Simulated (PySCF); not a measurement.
Compound: C5H12Si.
Numbering: `[CH3:1][C@H:2]1[CH2:3][C@@H:4]([SiH3:5])[CH2:6]1` (hydrogens: H7, H8, H9 on C1; H10 on C2; H11, H12 on C3; H13 on C4; H14, H15, H16 on Si5; H17, H18 on C6)

Geometry (PBE0-D3(BJ)/def2-SVP, Å), atoms numbered from 1 in this order:
```xyz
18
C5H12Si angstrom
C      2.2968   -0.8311    0.0092
C      1.1777    0.0626   -0.4754
C     -0.1502   -0.5698   -0.9402
C     -0.9064    0.6120   -0.2827
Si    -2.5302    0.2827    0.6086
C      0.3728    0.8929    0.5457
H      3.1333   -0.2415    0.4170
H      2.6948   -1.4540   -0.8079
H      1.9439   -1.5076    0.8048
H      1.5497    0.7353   -1.2676
H     -0.3380   -1.5218   -0.4142
H     -0.2982   -0.7379   -2.0179
H     -1.0567    1.4172   -1.0217
H     -3.0127    1.5035    1.3286
H     -2.3320   -0.8103    1.6137
H     -3.5949   -0.1489   -0.3517
H      0.3459    0.3923    1.5290
H      0.6601    1.9437    0.7034
```

Theory: core-valence-separated Tamm–Dancoff BHandHLYP/aug-pcX-1 (pcseg-1 on H, def2-SVPD on Si) in PySCF, non-relativistic, gas phase, PBE0-D3(BJ)/def2-SVP geometry.

Computed carbon K-edge spectrum, Gaussian lines of 0.3 eV full width, highest printed point 100; it ends one width below the last computed root. BHandHLYP without relativity tends to put these K edges a few eV too low, so spacings mean more than positions.

```
photon energy (eV)  absorption
             284.8           0
             284.9           0
             285.0           2
             285.1           6
             285.2          11
             285.3          16
             285.4          21
             285.5          29
             285.6          37
             285.7          36
             285.8          43
             285.9          74
             286.0         100
             286.1          87
             286.2          56
             286.3          36
             286.4          27
             286.5          28
             286.6          34
             286.7          32
```

Q: Where are the maxima, and which lines make them up?

A: 3 maxima:
- 285.6 eV: C3/C6 (four-membered-ring carbon), 285.63 eV, f = 0.030, sum of 2, 60 % of the height at the exact maximum; C2 (four-membered-ring carbon), 285.62 eV, f = 0.014, 28 % of the height at the exact maximum
- 286.0 eV: C3/C6 (four-membered-ring carbon), 286.01 eV, f = 0.056, sum of 2, 42 % of the height at the exact maximum; C1 (methyl carbon), 286.05 eV, f = 0.030, 22 % of the height at the exact maximum; C1 (methyl carbon), 285.95 eV, f = 0.026, 17 % of the height at the exact maximum
- 286.6 eV: C2 (four-membered-ring carbon), 286.64 eV, f = 0.020, 44 % of the height at the exact maximum; C3/C6 (four-membered-ring carbon), 286.73 eV, f = 0.011, sum of 2, 18 % of the height at the exact maximum

Further lines of some strength in the range: C1, 285.21 eV, f = 0.009; C4, 285.39 eV, f = 0.016; C4, 285.97 eV, f = 0.014; C4, 286.13 eV, f = 0.014; C3/C6, 286.30 eV, f = 0.029, sum of 2.

Roots within 0.03 eV on the same or equivalent atoms count as one line; shares under 12 % aren't listed.

Vibrational structure and lifetime widths aren't in the curve. The ionisation threshold wasn't computed; near and above it a finite basis only mimics Rydberg series and continuum.

One conformer stands for the species.

The PySCF run behind this (18 atoms in its input) took 26 s of wall time on one thread of Arm Neoverse V1, with a peak memory of 0.96 GiB. The host was shared with other jobs, which can slow a run.
